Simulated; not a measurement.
All-electron atom: Gd II in [Xe] 4f7 5d1 6s1. All-electron calculation, non-relativistic Kohn-Sham, HCTH/407, spin-polarised, spherical densities, point nucleus; open shells are filled with parallel spins first (spin-orbit coupling, left out, can overturn this in heavy ions); relativity is left out, which matters for an element this heavy. Program: a radial shooting solver on a logarithmic mesh with Libxc functionals.

X-ray form factor f0, the Fourier transform of the density (f0(0) = 63):

| sin(theta)/lambda (1/angstrom) | f0 (electrons) |
|---|---|
| 0.05 | 61.952 |
| 0.1 | 59.329 |
| 0.15 | 56.012 |
| 0.2 | 52.524 |
| 0.25 | 49.084 |
| 0.3 | 45.816 |
| 0.4 | 40.059 |
| 0.5 | 35.340 |
| 0.6 | 31.380 |
| 0.8 | 25.049 |
| 1 | 20.603 |
| 1.25 | 17.134 |
| 1.5 | 14.874 |
| 2 | 11.209 |

The run behind this needed 0.29 s of wall time on one thread (processor not recorded).
